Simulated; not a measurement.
Values are calculated unless marked as measured or tabulated.
Question: These are the eigenvalues of the occupied orbitals of an atom or ion with whole-number occupations (eV). Level of theory: Dirac Kohn-Sham, PBEsol, spin-unpolarised, spherical densities, finite nucleus; Fermi nuclear charge, rms radius of each element as measured or else 0.836 A^(1/3) + 0.57 fm (a radial shooting solver on a logarithmic mesh with Libxc functionals).

1s1/2: -165079.4
2s1/2: -32675.47
2p1/2: -31747.55
2p3/2: -23780.98
3s1/2: -8619.130
3p1/2: -8174.640
3p3/2: -6273.070
3d3/2: -5575.155
3d5/2: -5228.369
4s1/2: -2386.059
4p1/2: -2173.351
4p3/2: -1643.796
4d3/2: -1310.353
4d5/2: -1220.075
4f5/2: -780.9348
4f7/2: -755.0267
5s1/2: -588.3961
5p1/2: -496.6925
5p3/2: -352.0261
5d3/2: -218.1421
5d5/2: -197.1258
6s1/2: -103.5038
6p1/2: -73.7660
6p3/2: -48.5598
5f5/2: -44.8760
5f7/2: -41.1719
7s1/2: -17.8170
6d3/2: -17.0823
6f5/2: -2.4927

Which element is it, and in what charge state? The configuration may be excited. Open shells, if any, fill j = l - 1/2 first.

Answer: Z = 106, seaborgium, charge +1: Sg+ in [Rn] 5f14 6d3 7s1 6f1. The list shows which subshells hold electrons but not how many an open one holds; the 1s level, -6066.6 hartree, gives Z - s = 110.2 by -(Z - s)^2/2, which with screening and relativity narrows Z to a few neighbours, and the depths of the outer levels then fix element, charge and occupations together.

Timing: the calculation behind this took 0.31 s (wall time) on one thread (processor not recorded).
